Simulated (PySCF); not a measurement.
# Unknown compound

An unknown has the formula C6H4F2. Its calculated NMR data are:

¹H NMR (500 MHz, computed): δ 7.41 (tt, J = 9.3, 5.9 Hz, 1H), 6.93 (m, 2H), 6.85 (tt, J = 9.7, 2.3 Hz, 1H).

¹³C{¹H} NMR (computed): δ 171.3 (C, m), 136.2 (CH, t, J = 6.9 Hz), 115.7 (CH, m), 108.6 (CH, t, J = 22.0 Hz).

Relativity neglected, isolated molecule, fast rotation and ring inversion assumed for equivalent nuclei, single conformer. Geometry: PBE0-D3(BJ)/def2-SVP; B3LYP/pcJ-1 coupling constants (spin–dipole term only in couplings to heteroatoms); shielding tensors at PBE0/pcSseg-1 (GIAO); PySCF 2.14.

Chemical shifts δ = σref − σ; TMS for ¹H, ¹³C, all at this level.

Choose the structure that fits.
A. Fc1cccc(F)c1
B. Fc1ccccc1F
C. Fc1ccc(F)cc1

## Answers

A. 

- Rings plus π bonds: 4 (1 ring in the answer).
- 4 carbon signals for 6 carbons: some carbons are equivalent by symmetry or fast rotation.
- Carbon types of the structure: 2 × C, 4 × CH, which accounts for all hydrogens.
- δC 171.3: aromatic carbon bearing fluorine; the electronegative substituent deshields the carbon that carries it.
- δC 136.2, 115.7, 108.6: aromatic CH.
- δH 7.41, 6.93, 6.85: hydrogen on an aromatic CH; aromatic region.

The others: Fc1ccc(F)cc1 would give 2 carbon signals, not 4; Fc1ccccc1F would give 3 carbon signals, not 4.

C–F couplings over four or more bonds (about 3 Hz to the para carbon of a fluoroarene) are left out. Common functionals overestimate the size of one-bond C–F couplings by tens of Hz; these are unscaled. Multiplet labels drop couplings under 1 Hz and merge nearly equal ones. Couplings among chemically equivalent protons are left out too, so labels in AA′BB′ or AA′XX′ sets are apparent multiplicities. Unscaled 3J(H,H) at this level run about 10 % above measured values. Shifts are as computed. Against solution values, carbons near 30 ppm lie about +2 ppm off and those near 130 ppm about +5 ppm. Of 1211 compounds with measured shifts, 218 miss one by over three times the rms of a fit or turn the order of signals round; such compounds aren't used in these exercises.

Wall time of the runs with 12 atoms in the input: PBE0/pcSseg-1 NMR shielding (3 runs), 12 to 15 s each; B3LYP/pcJ-1 indirect spin-spin coupling, 56 s. They ran on one thread (processor not recorded). This isn't a like-for-like benchmark.
